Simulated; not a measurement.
# Abstraction of F: SiH(CH3)F2 + C3H4F → SiH(CH3)F + C3H4F2

Species: SiH(CH3)F2, singlet; C3H4F `[H]/[C]=C/CF`, doublet; SiH(CH3)F, doublet; C3H4F2 `F/C=C\CF`, singlet. A radical takes F: the energy is the difference in strength between the Si–F bond broken and the C–F bond made.

Shapes, held fixed at every level: PBE0-D4/def2-TZVP. Flexible molecules stand in one conformer, not always the lowest. Programs: an electronic-structure code. Electronic energies: no zero-point or thermal term.

```
                level                    kind  ΔE (kJ/mol)
        HF/def2-TZVPP            Hartree–Fock       +190.5
    PBE-D4/def2-TZVPP                     GGA       +121.1
  B3LYP-D4/def2-TZVPP           global hybrid       +144.9
  BHLYP-D4/def2-TZVPP           global hybrid       +161.0
r2SCAN0-D4/def2-TZVPP           global hybrid       +155.6
   wB97X-V/def2-TZVPP  range-separated hybrid       +145.1
    B2PLYP/def2-TZVPP           double hybrid       +151.5
```

B2PLYP/def2-TZVPP gives ΔE = +151.5 kJ/mol; the levels span +121.1 to +190.5. The median of the levels is +151.5. No measured value is set beside it here. Spin contamination: C3H4F (⟨S²⟩ up to 0.93). Open shells run unrestricted unless RO is named.

Timing: 31 timed runs behind this (inputs of 7 to 9 atoms) took 2.1 s to 3.1 min of wall time each (median 6.5 s), on 2 threads of AMD EPYC 7R13 (where recorded), plus one NVIDIA H100 GPU for 2 of the runs. Some hosts and some GPUs were shared, so the times are rough. The program was a development build.
